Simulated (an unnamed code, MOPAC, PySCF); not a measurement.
adamantane-like cage (HSi)3(2,2,2-trifluoroethylSi)O6, neutral singlet in the gas phase. 

Z-matrix (Å, degrees):
```
Si
O 1 1.6723
O 1 1.6748 2 105.84
Si 2 1.6768 1 117.07 3 55.42
O 4 1.6764 2 105.36 1 -55.33
Si 5 1.6758 4 117.28 2 55.54
O 6 1.6771 5 105.44 4 55.45
Si 7 1.6761 6 117.14 5 -55.40
O 8 1.6758 7 105.49 6 55.41
O 1 1.6772 2 105.62 4 -55.94
H 4 1.4633 5 113.41 6 -179.91
H 6 1.4635 5 113.41 4 -180.00
H 8 1.4637 9 113.38 4 179.98
C 1 1.8562 2 114.77 4 -178.79
H 14 1.1005 1 108.77 2 87.06
H 14 1.1011 15 107.58 1 -116.12
C 14 1.5106 15 108.64 16 -117.12
F 17 1.3416 14 111.68 15 -54.70
F 17 1.3445 18 107.32 14 -122.40
F 17 1.3470 18 107.59 19 -115.07
```
Charge 0, spin multiplicity 1.

All levels are single points at this geometry (B3LYP-D3(BJ)/def2-SVP); Pople sets use spherical d functions. Orbital energies aren't observables, and empty levels follow the basis.

HF/6-31G* in PySCF gives HOMO (eV) = -13.73.

Question: Estimate the HOMO (eV) from each of these levels: B3LYP-D3(BJ)/def2-SVP in the unnamed code; CAM-B3LYP-D3(BJ)/def2-SVP in the unnamed code; PBE-D3(BJ)/def2-SVP in the unnamed code; B3LYP/6-31G* in PySCF; AM1 in MOPAC; PM3 in MOPAC; PM6 in MOPAC; PM7 in MOPAC.

Answer: 
```
level                                HOMO (eV)
-----------------------------------  ---------
B3LYP-D3(BJ)/def2-SVP in unnamed         -9.08
CAM-B3LYP-D3(BJ)/def2-SVP in unnamed    -10.86
PBE-D3(BJ)/def2-SVP in unnamed           -7.63
B3LYP/6-31G* in PySCF                    -8.96
AM1 in MOPAC                            -11.74
PM3 in MOPAC                             -8.97
PM6 in MOPAC                            -11.92
PM7 in MOPAC                            -11.74
```
